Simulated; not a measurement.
Values are calculated unless marked as measured or tabulated.
Species: Po IV. Configuration: [Xe] 4f14 5d9 6s2 6p2 (not the ground configuration). Level of theory: Dirac Kohn-Sham, LDA (Slater exchange, Perdew-Wang correlation), spin-unpolarised, spherical densities, finite nucleus; open shells fill j = l - 1/2 first; Fermi nuclear charge, rms radius 5.5628 fm (a radial shooting solver on a logarithmic mesh with Libxc functionals).

Unscreened Slater integrals over Kohn-Sham orbitals (cm^-1). Large and small components are both included. Empty in this configuration: 6p3/2.

integral,value
"F0(6p1/2,6p1/2)",91874
"F0(6p1/2,6s1/2)",97337
"G1(6p1/2,6s1/2)",66235
"F0(6p1/2,5d5/2)",110240
"G3(6p1/2,5d5/2)",15202
"F0(6p1/2,5d3/2)",110790
"G1(6p1/2,5d3/2)",16360
"F0(6p1/2,6p3/2)",87366
"G2(6p1/2,6p3/2)",46542
"F0(6s1/2,6s1/2)",104320
"F0(6s1/2,5d5/2)",122160
"G2(6s1/2,5d5/2)",25485
"F0(6s1/2,5d3/2)",122910
"G2(6s1/2,5d3/2)",23291
"F0(6s1/2,6p3/2)",91741
"G1(6s1/2,6p3/2)",55712
"F0(5d5/2,5d5/2)",170170
"F2(5d5/2,5d5/2)",89696
"F4(5d5/2,5d5/2)",60358
"F0(5d5/2,5d3/2)",172770
"F2(5d5/2,5d3/2)",90981
"G2(5d5/2,5d3/2)",90807
"G4(5d5/2,5d3/2)",61136
"F0(5d5/2,6p3/2)",101740
"F2(5d5/2,6p3/2)",33816
"G1(5d5/2,6p3/2)",11731
"G3(5d5/2,6p3/2)",10638
"F0(5d3/2,5d3/2)",175530
"F2(5d3/2,5d3/2)",92510
"F0(5d3/2,6p3/2)",102180
"F2(5d3/2,6p3/2)",32851
"G1(5d3/2,6p3/2)",10527
"G3(5d3/2,6p3/2)",9809.2
"F0(6p3/2,6p3/2)",83673
"F2(6p3/2,6p3/2)",46129

The run behind this took 0.2 s of wall time on one thread (processor not recorded).
